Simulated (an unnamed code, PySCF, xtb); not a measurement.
Breaking the Mg1–H2 bond in H2MgSe (SMILES [MgH][SeH]) (multiplicity 1 held, fragments rigid). Energies count from the point at 1.689 Å.
Geometry at that point (charge 0, multiplicity 1):
```xyz
4

Mg    -0.90985    -0.79864    -1.24962
H     -1.79245    -1.57753    -2.46094
Se     0.35585     0.35574     0.47967
H      0.61176    -0.93386     1.14759
```

Restricted levels (R-, RO-) in cc, def2 and unpolarised 6-31G sets keep to the state of the molecule at rest. Unrestricted levels (U-) break spin symmetry where that is lower. Active spaces are followed from a long bond inwards. Levels need not reach the same state.

Correlated levels freeze the cores. Filled d and f shells under p-block atoms count as core. Rows in 3-21G carry no dispersion term and start afresh at each structure; the Pople sets are all-electron and without relativity.

Run with the unnamed code (Gaussian orbitals); PySCF for 3-21G rows; xtb for the GFN methods. Each number belongs to the level named beside it. The GFN methods have no spin term and hold the electronic entropy of 300 K.

```csv
level,energy at R = 5.405 Å (eV)
GFN2-xTB,3.534
R-HF/3-21G,6.172
R-r2SCAN/def2-TZVPPD,4.237
U-r2SCAN/def2-TZVPPD,2.937
R-B3LYP/def2-TZVPPD,4.304
U-B3LYP/def2-TZVPPD,3.059
R-SCS-MP2/def2-TZVPPD,…
R-CCSD/def2-TZVPPD,3.246
"FIC-NEVPT4(SD) on CASSCF(2,2)/def2-TZVPPD",3.022
```

At this long bond, restricted CCSD on its closed-shell reference ends too high (3.246 eV, against 3.022 eV from the multireference NEVPT4 row), which is a failure of the method and not the bond's true energy.

Task: Some entries are withheld; supply them.

Result: 
- R-SCS-MP2/def2-TZVPPD, energy at R = 5.405 Å (eV): 4.110

Doubts at one or more of the structures used: a restricted determinant that unrestricted orbitals would lower (R-HF/3-21G, R-r2SCAN/def2-TZVPPD, R-B3LYP/def2-TZVPPD, R-SCS-MP2/def2-TZVPPD, R-CCSD/def2-TZVPPD); a spin-contaminated determinant (U-r2SCAN/def2-TZVPPD, U-B3LYP/def2-TZVPPD); other coupled-cluster roots lie near (R-CCSD/def2-TZVPPD); T1 above 0.05 (R-CCSD/def2-TZVPPD).

The unnamed code is an electronic-structure program.
